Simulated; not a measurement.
A set of 12 reactions (atomization), with CCSD(T)/CBS values in kJ/mol:

```
                                                     reaction      ΔE
`[CH3][Al]([Cl])[O][SiH3]` → Al• + C• + Cl• + 6 H• + O• + Si•  3953.5
                              `[Cl][SbH2]` → Cl• + 2 H• + Sb•   861.6
       `N[C](=O)[GeH2][Cl]` → C• + Cl• + Ge• + 4 H• + N• + O•  3174.4
                    `[AlH2][O]CS` → Al• + C• + 5 H• + O• + S•  2980.9
                              `C#CC[SeH]` → 3 C• + 4 H• + Se•  3101.8
                                    `C=C(C)CC` → 5 C• + 10 H•  6072.0
                                      `BBr` → B• + Br• + 2 H•  1190.6
            `C1[SiH2][SnH2][S]1` → C• + 6 H• + S• + Si• + Sn•  3045.1
                    `B1OC[SiH2]1` → B• + C• + 5 H• + O• + Si•  3269.1
           `O[Si]1(Cl)C=N1` → C• + Cl• + 2 H• + N• + O• + Si•  2746.4
                  `[SiH3]N[SiH2]Cl` → Cl• + 6 H• + N• + 2 Si•  3193.5
                        `CS[Si]SC` → 2 C• + 6 H• + 2 S• + Si•  3872.2
```

Computed with an electronic-structure code on PBE0-D4/def2-TZVP structures; ΔE is electronic, products minus reactants. CBS: MP2 limit from def2 TZ/QZ plus the TZ coupled-cluster correction, frozen cores. This one scheme is used for every species, atoms too. Functionals use def2-TZVPP. B3LYP here is the variant with VWN-RPA as its local correlation; programs differ in this. Open shells (•) are unrestricted, without spin–orbit coupling. Spin–orbit coupling would lower the free atoms: a little for Al, B, C, Cl, O, S, Si; clearly for Br, Ge, Se; strongly for Sn. Elements past krypton have def2 core potentials. For Br, Ge, Sb, Se, Sn outer-core shells are correlated without core-valence functions, so the limit isn't a true one: a few kJ/mol of doubt a bond, and 10 to 20 or more in all where bonds break to atoms. Scalar relativity is left out up to krypton. Each species was taken in one conformer, which may not be the lowest. Close contacts that the SMILES don't draw, and that count in the energies: S···Al 2.54 Å in `[AlH2][O]CS`.

Give the mean, mean absolute and largest difference (level minus CCSD(T)/CBS, kJ/mol) for: PBE0-D4, B3LYP-D4, ωB97X-V, ωB97M-V, PBE, r2SCAN, B3LYP, SCS-MP2/def2-TZVPP, CCSD/def2-TZVPP, CCSD(T)/def2-TZVPP, SCS-MP2/def2-QZVPP, HF/CBS(def2), MP2/CBS(def2), CCSD/CBS(def2). (Estimate.)

The program gave:
```tsv
level	mean	mean absolute	largest
PBE0-D4	-3.8	24.5	-56.6
B3LYP-D4	-8.4	12.6	-37.8
ωB97X-V	10.5	12.1	25.1
ωB97M-V	6.7	11.0	27.5
PBE	28.4	50.3	92.8
r2SCAN	1.1	12.3	-27.5
B3LYP	-40.6	40.6	-84.8
SCS-MP2/def2-TZVPP	-54.6	54.6	-95.2
CCSD/def2-TZVPP	-137.9	137.9	-195.5
CCSD(T)/def2-TZVPP	-87.8	87.8	-122.9
SCS-MP2/def2-QZVPP	3.9	14.9	36.4
HF/CBS(def2)	-859.1	859.1	-1448.2
MP2/CBS(def2)	43.6	48.3	112.4
CCSD/CBS(def2)	-50.1	50.1	-72.5
```

The largest T1 diagnostic in the set is 0.018, for Al• (customary mark 0.045).

CCSD(T)/CBS is a level of theory with its own doubt, and the functionals carry their triple-zeta basis error, so these figures describe this set and don't rank the functionals.

Wall-clock times of runs on species here (4 to 15 atoms): PBE0-D4/def2-TZVPP single point (12 runs), 1.1 to 4.5 s each; B97M-V/def2-TZVPP single point (10 runs), 2.8 to 14 s each; wB97M-V/def2-TZVPP single point (12 runs), 3.8 to 17 s each; MP2/def2-QZVPP single point (10 runs), 16 to 38 s each; PBE0-D4/def2-TZVP relaxation (12 runs), 7 s to 2.9 min each; PBE0-D4/def2-TZVP vibrational analysis (9 runs), 16 s to 3.9 min each. They ran on 2 to 4 threads of various AMD EPYC, Arm Neoverse and Intel Xeon processors (where recorded). Some hosts were shared, so the times are rough. The program was a development build.
